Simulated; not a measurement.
One elementary step

Start structure (C₃H₈BN, closed shell), relaxed at PBE0-D4/def2-TZVP:

```
atom    x (Å)    y (Å)    z (Å)
  B1  -0.9419  -0.4403   1.1187
  C2  -0.9932   1.0726   1.6747
  H3  -2.0055  -0.8581   0.7020
  H4  -0.4286  -1.2377   1.8802
  N5  -0.0171  -0.4704  -0.1288
  C6   0.6668  -0.4702  -1.0440
  C7   1.5290  -0.4803  -2.2010
  H8  -1.6426   1.1050   2.5543
  H9  -1.4051   1.7827   0.9496
 H10  -0.0134   1.4477   1.9896
 H11   2.5242  -0.1269  -1.9261
 H12   1.1201   0.1713  -2.9751
 H13   1.6073  -1.4953  -2.5944
```

The step: CH₅B ([BH2][CH3]) + C₂H₃N (CC#N) → C₃H₈BN ([BH2][N][C]([CH3])[CH3]); bonds formed: C2–C6; dative contacts that become bonds: B1–N5; bonds broken: B1–C2. Program: an electronic-structure code. Basis: def2-TZVPP and def2-QZVPP. Cores are frozen in the correlated methods. Extrapolation: Hartree–Fock as exp(−7.88 √X), correlation as X^−2.97. Energies below are by CCSD(T) at an estimated basis limit (MP2 extrapolated from triple and quadruple zeta, plus CCSD(T) − MP2 in triple zeta).

What are the electronic barrier and the energy of the step, from the start structure to the end structure? (An estimate is asked for; the value comes from the calculation.)

Computed: Barrier 1.604 eV; step energy -0.763 eV (downhill); reverse barrier, their difference, 2.367 eV. Barrier and step energy count from the start structure, the reverse barrier from the end structure.

The saddle point: One imaginary mode of 440i cm⁻¹.
```json
{"pair": "B1–N5", "start (Å)": "1.55", "saddle (Å)": "1.57", "end (Å)": "1.35"}
{"pair": "C2–C6", "start (Å)": "3.54", "saddle (Å)": "1.95", "end (Å)": "1.50"}
{"pair": "B1–C2", "start (Å)": "1.61", "saddle (Å)": "1.84", "end (Å)": "3.62"}
```

Zero-point energy (harmonic, PBE0-D4): ZPE is 2.885 eV at the start and 2.897 eV at the saddle, so the barrier goes from 1.604 to 1.616 eV.

The T1 diagnostic stays at or below 0.015. The start structure is not quite a true minimum (one mode of 26i cm⁻¹).

Labels in which every atom is bracketed show which atoms are joined, not bond orders.

For scale, one of the runs: CCSD(T)/def2-TZVPP, 267 basis functions, launched by `dft run in.yaml --threads 4 --pin off --events-out ev --progress --plain --max-ram 9574MiB`. The run took 2.3 min on 4 CPU threads of an Arm Neoverse V2 (shared host), with 7.1 GiB of host memory at its peak.
